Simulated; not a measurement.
CH6AlNO at its PBE0-D4/def2-TZVP geometry, where that method's forces vanish. Total charge 0; spin multiplicity 1. The bonds changed during the relaxation, so this is another structure than the one it started from.

```xyz
10

N    -1.0382    1.1096   -1.2690
Al   -0.6665    0.1791    0.1937
C     0.6886   -1.2082    0.2164
O     1.2580    0.0876    0.7557
H    -0.6242    0.9699   -2.1754
H    -1.6414    1.9153   -1.2839
H    -1.5149    0.4309    1.5086
H     0.7055   -1.9700    0.9946
H     1.3188   -1.5092   -0.6178
H     1.5144   -0.0050    1.6770
```

(1) What forces (eV/Å) does r2SCAN-D4/def2-TZVPP give on these atoms? (An estimate is asked.)

Results:

(1) The program gave:
```
N1   0.019 -0.034  0.064
Al2  0.002 -0.003  0.067
C3  -0.180 -0.355 -0.145
O4   0.117  0.341  0.073
H5  -0.015  0.032 -0.037
H6  -0.004  0.021 -0.049
H7   0.013  0.000 -0.027
H8   0.029  0.013 -0.009
H9   0.015  0.003  0.022
H10  0.004 -0.017  0.041
```

Wall times of runs on this molecule (10 atoms): PBE0-D4/def2-TZVPP single point, 6 s; PBE0-D4/def2-TZVP vibrational analysis, 4 min. They ran on 2 threads of Arm Neoverse N1. The hosts were shared with other jobs. The program was a development build.
